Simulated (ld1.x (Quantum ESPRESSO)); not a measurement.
## Building the PAW potential for plutonium (Pu) (PW91, fully relativistic).

```
Element                 : plutonium (Pu)
Generator               : ld1.x (Quantum ESPRESSO) 7.5
Type                    : PAW
Functional              : PW91
Relativity              : fully relativistic
Frozen core             : [Xe] 4f14 5d10
Valence charge          : 16
Reference configuration : 5f5 6s2 6p6 6d1 7s2 7p0
Partial waves           : 6s (bound): rcut 2.15, rcutus 2.35 bohr; 7s (bound): rcut 2.15, rcutus 2.35 bohr; 6p (bound): rcut 2.25, rcutus 2.85 bohr; 7p (bound, empty): rcut 2.25, rcutus 2.85 bohr; 6d (bound): rcut 3.45, rcutus 4.45 bohr; 6d channel at 3.3 Ry: rcut 3.45, rcutus 4.45 bohr; 5f (bound): rcut 1.05, rcutus 1.45 bohr; 5f channel at 0.05 Ry: rcut 1.05, rcutus 1.45 bohr
Local potential         : all-electron potential smoothed inside 1.60 bohr (lloc = -1)
Core correction         : a·sin(br)/r model core inside 1.00 bohr
Augmentation charge     : PSQ, inside the norm-conserving radii
```

Open shells are filled in proportion to 2j + 1 (rel_dist='average').

All-electron outer shells of the reference configuration (PW91, scalar-relativistic, ld1.x):

```csv
shell,level (eV),outermost node (bohr),outermost maximum (bohr)
5p,-227.48,0.39,0.67
5d,-110.24,0.41,0.76
6s,-52.06,0.75,1.29
6p,-24.72,0.85,1.54
5f,-5.19,0.42,0.98
7s,-4.42,1.67,3.34
6d,-2.23,1.02,2.33
7p,-1.17,2.13,4.86
```

Q: Does the generator finish with these settings?

A: No. ld1.x (Quantum ESPRESSO) 7.5 stopped with "new_paw_hamiltonian: negative rho": the spherical valence density built from the smooth waves and the augmentation charge turned negative at some radius.

Time and hardware: the calculation behind this lasted 0.51 s of wall time on one thread (processor not recorded).
